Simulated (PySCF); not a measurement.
**Relativistic effects on the NMR shieldings of SMILES [F][Sn][F], F$_{2}$Sn**

Geometry:
```json
{"atom": "Sn1", "x (Å)": "0.019", "y (Å)": "-0.080", "z (Å)": "-0.878"}
{"atom": "F2", "x (Å)": "1.427", "y (Å)": "-0.045", "z (Å)": "0.471"}
{"atom": "F3", "x (Å)": "-1.462", "y (Å)": "0.028", "z (Å)": "0.387"}
```

Method: GIAO shieldings at PBE0/pcJ-1 (dyall-v2z on Sn), isolated molecule, finite nuclei, structure from PBE0-D3(BJ)/def2-SVP; PySCF integrals, density fitting.

Equivalent atoms are averaged.

Isotropic shieldings, non-relativistic:
```csv
atoms,σ (ppm)
Sn1,2993
F2/F3,132.9
```

(1) How do these values change with scalar relativity and with spin–orbit coupling?

(2) How much does spin–orbit coupling lower the total energy, and what happens to the HOMO–LUMO gap?

## Answers

(1) 
```csv
atoms,place against the nearest atom past Zn,scalar change,spin change,"σ, full (ppm)"
Sn1,itself,-9,+502,3485
F2/F3,bonded,-17.5,+10.4,125.8
```

Scalar change: spin-free X2C less non-relativistic. Spin change: spin–orbit X2C less spin-free X2C; at a heavy nucleus it also holds the spin-dependent field terms, which shield all compounds of the element alike (a few ppm at F already).

(2) With screened-nuclear spin–orbit coupling the energy falls by 22.7 eV, nearly all of it in the cores of the heavy atoms; the gap goes from 5.89 to 5.88 eV.

Timing: 3 timed runs behind this (PBE0/pcJ-1 Sn:dyall-v2z NMR shielding; inputs of 3 atoms) took 11 to 43 s of wall time each, on one thread of Arm Neoverse V2. The hosts were shared with other jobs.
